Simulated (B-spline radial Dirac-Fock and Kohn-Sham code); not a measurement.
How the binding energies of Ds⁴⁰⁺ add up

System: Ds⁴⁰⁺, 1s2 2s2 2p6 3s2 3p6 3d10 4s2 4p6 4d10 4f14 5s2 5p6 5d2 (predicted ground configuration); nuclear rms radius 6.0522 fm (A = 282).

Method: ΔSCF Dirac-Fock with Breit, self-energy and vacuum polarisation, finite nucleus, configuration average. Computed with a radial B-spline solver. Correlation energy is missing from these numbers. Energies are counted from the vacuum level.

All terms are in eV, carry their sign (relaxation lowers the binding energy) and add up to the binding energy; ⟨r⟩ is the mean radius of the orbital in the initial state.

```tsv
subshell	−ε (Koopmans)	relaxation	Breit	QED	binding energy	⟨r⟩ (bohr)
K	184632.9	-106.76	-921.26	-494.46	183110.5	0.010
L1	38520.3	-55.17	-128.24	-93.17	38243.7	0.042
L2	37464.5	-62.94	-213.45	-18.04	37170.1	0.033
L3	27672.2	-51.58	-93.75	-13.86	27513.0	0.046
M1	11373.8	-25.33	-28.16	-21.13	11299.2	0.110
M2	10875.2	-27.46	-46.38	-4.65	10796.8	0.102
M3	8493.2	-21.82	-19.41	-4.13	8447.8	0.125
M4	7729.4	-25.94	-18.95	1.19	7685.7	0.107
M5	7314.8	-24.28	-12.84	0.28	7277.9	0.113
N1	4203.3	-7.13	-7.89	-6.05	4182.3	0.235
N2	3961.8	-7.52	-12.76	-1.19	3940.3	0.231
N3	3269.8	-5.28	-4.85	-1.12	3258.5	0.271
N4	2895.2	-5.92	-4.33	0.37	2885.3	0.262
N5	2779.1	-5.35	-2.70	0.13	2771.2	0.273
N6	2294.5	-6.60	-1.36	0.44	2287.0	0.251
N7	2260.5	-6.27	-0.60	0.31	2253.9	0.256
O1	1970.0	-1.03	-2.69	-1.99	1964.3	0.448
O2	1852.3	-1.09	-4.12	-0.37	1846.7	0.452
O3	1622.8	-0.72	-1.58	-0.37	1620.1	0.512
O4,5	1435.4	-0.64	-1.02	0.08	1433.8	0.538
```

For the deepest level, K (1s), the Breit terms make up -0.503 % of the binding energy, QED -0.270 % and orbital relaxation -0.058 %.

Going to the tabulated ground configuration of the next ion removes an electron from O4,5 (5d), computed at 1433.8 eV. NIST lists 1457 ± 4 eV as the ionisation energy of this species (theoretical), +23.19 eV from the computed value. Where a p, d or f shell is open in either ion the computed value averages over both j values and all terms, while the table refers to the lowest levels; that difference holds spin-orbit splitting (largest in heavy or highly charged ions), term energies where several electrons share open shells, and correlation, and it can reach 10 % or more.
